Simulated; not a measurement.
At+, 84 electrons, occupied as [Hg] 6p4.

All-electron calculation, scalar-relativistic Kohn-Sham, LDA (Slater exchange, Perdew-Wang correlation), spin-polarised, spherical densities, finite nucleus; open shells are filled with parallel spins first (spin-orbit coupling, left out, can overturn this in heavy ions); Fermi nuclear charge, rms radius 5.5391 fm. Program: a radial shooting solver on a logarithmic mesh with Libxc functionals.

Energy parts (eV):
part                       energy
total                  -621715.61
kinetic                 709559.17
electron-nucleus      -1556875.20
Hartree                 236454.76
exchange-correlation    -10854.34

Orbitals (lengths in bohr, moments of r in powers of bohr; <r^-3> diverges for s and p1/2; r(max) is where P^2 peaks; r(90%) holds 90 % of the orbital's charge):
| orbital | occ. | eigenvalue (eV) | <r^-3> | r(90%) | r(max) |
|---|---|---|---|---|---|
| 1s up | 1 | -95792.63 | - | 0.0281 | 0.009311 |
| 1s down | 1 | -95792.59 | - | 0.0281 | 0.009311 |
| 2s up | 1 | -17376.91 | - | 0.100 | 0.05437 |
| 2s down | 1 | -17376.89 | - | 0.100 | 0.05437 |
| 2p up | 3 | -14793.44 | 34150 | 0.0961 | 0.04556 |
| 2p down | 3 | -14793.41 | 34150 | 0.0961 | 0.04556 |
| 3s up | 1 | -4246.400 | - | 0.244 | 0.1534 |
| 3s down | 1 | -4246.373 | - | 0.244 | 0.1534 |
| 3p up | 3 | -3513.101 | 8029 | 0.252 | 0.1542 |
| 3p down | 3 | -3513.072 | 8029 | 0.252 | 0.1542 |
| 3d up | 5 | -2796.295 | 952.2 | 0.237 | 0.1257 |
| 3d down | 5 | -2796.268 | 952.2 | 0.237 | 0.1257 |
| 4s up | 1 | -1006.148 | - | 0.521 | 0.3436 |
| 4s down | 1 | -1006.106 | - | 0.521 | 0.3436 |
| 4p up | 3 | -765.8143 | 2019 | 0.562 | 0.3637 |
| 4p down | 3 | -765.7689 | 2019 | 0.562 | 0.3637 |
| 4d up | 5 | -497.5755 | 213.8 | 0.604 | 0.3685 |
| 4d down | 5 | -497.5257 | 213.8 | 0.604 | 0.3685 |
| 4f up | 7 | -203.8997 | 45.02 | 0.657 | 0.3270 |
| 4f down | 7 | -203.8457 | 45.03 | 0.657 | 0.3270 |
| 5s up | 1 | -195.5805 | - | 1.12 | 0.7354 |
| 5s down | 1 | -195.4665 | - | 1.12 | 0.7354 |
| 5p up | 3 | -125.9537 | 412.8 | 1.28 | 0.8189 |
| 5p down | 3 | -125.8227 | 413.1 | 1.28 | 0.8189 |
| 5d up | 5 | -48.8072 | 31.03 | 1.67 | 0.9655 |
| 5d down | 5 | -48.5325 | 31.26 | 1.66 | 0.9648 |
| 6s up | 1 | -28.5877 | - | 2.77 | 1.705 |
| 6s down | 1 | -27.5781 | - | 2.76 | 1.695 |
| 6p up | 3 | -15.1689 | 46.26 | 3.60 | 2.118 |
| 6p down | 1 | -14.0666 | 46.01 | 3.66 | 2.113 |

The highest occupied level is 6p down at -14.067 eV. Summed over all electrons, <r^2> = 63.73 bohr^2, which gives a Langevin (diamagnetic) susceptibility term of -50.5 x 10^-6 cm^3/mol. The electron density at the nucleus is 3.79e+06 e/bohr^3 (large components only).

Timing: the run behind this needed 0.36 s on one thread (processor not recorded).
